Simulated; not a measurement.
Results of a calculation; reference values are marked as such.
Species: No. Configuration: [Rn] 5f14 7s2.

Code: a radial shooting solver on a logarithmic mesh with Libxc functionals. Model: scalar-relativistic Kohn-Sham, PBEsol, spin-unpolarised, spherical densities, finite nucleus; Fermi nuclear charge, rms radius 5.9 fm (estimated from 0.836 A^(1/3) + 0.57 fm); hard spherical wall at 8 bohr.

Energy parts (hartree):
total: -36533.2853
kinetic: 45139.9081
electron-nucleus: -94520.9076
Hartree: 13411.0392
exchange-correlation: -563.3250

Orbitals (lengths in bohr, moments of r in powers of bohr; <r^-3> diverges for s and p1/2; r(max) is where P^2 peaks):
orbital  occ.  eigenvalue (hartree)   <1/r>       <r^4>  <r^-3>    r(max)
1s          2             -5508.394   149.8   1.107e-07       -  0.006636
2s          2             -1073.205   35.38  0.00001433       -   0.04085
2p          6             -854.5187   27.62  0.00001474   74690   0.03613
3s          2             -279.4508   12.88   0.0005042       -    0.1166
3p          6             -220.1260   10.75   0.0006591   18880    0.1221
3d         10             -176.6505   9.832   0.0005178    1885    0.1004
4s          2             -75.13827   5.650    0.009692       -    0.2585
4p          6             -55.84646   4.813     0.01432    5239    0.2816
4d         10             -39.28092   4.336     0.01752   486.2    0.2840
4f         14             -22.73965   3.996     0.01738   112.7    0.2420
5s          2             -17.32810   2.630      0.1542       -    0.5235
5p          6             -11.09503   2.219      0.2664    1378    0.5883
5d         10              -5.36838   1.865      0.5098   107.8    0.6544
6s          2              -2.32630   1.104       3.854       -     1.096
6p          6              -0.92878  0.8261       12.11   194.1     1.352
5f         14              -0.19883   1.279       5.069   13.12    0.7849
7s          2              -0.13747  0.3439       282.1       -     3.104
6d          0               0.01422  0.3848       263.9   3.150     2.415
7p          0               0.01963  0.2661       584.4   15.75     4.333
6f          0               0.25910  0.2184       886.2  0.2104     5.282

The highest occupied level is 7s at -3.741 eV. The pressure on the wall is 0.373 GPa. The density falls to 0.001 e/bohr^3 at r = 4.94 bohr. Summed over all electrons, <r^2> = 80.59 bohr^2, which gives a Langevin (diamagnetic) susceptibility term of -63.8 x 10^-6 cm^3/mol.

Timing: the calculation behind this took 0.21 s (wall time) on one thread (processor not recorded).
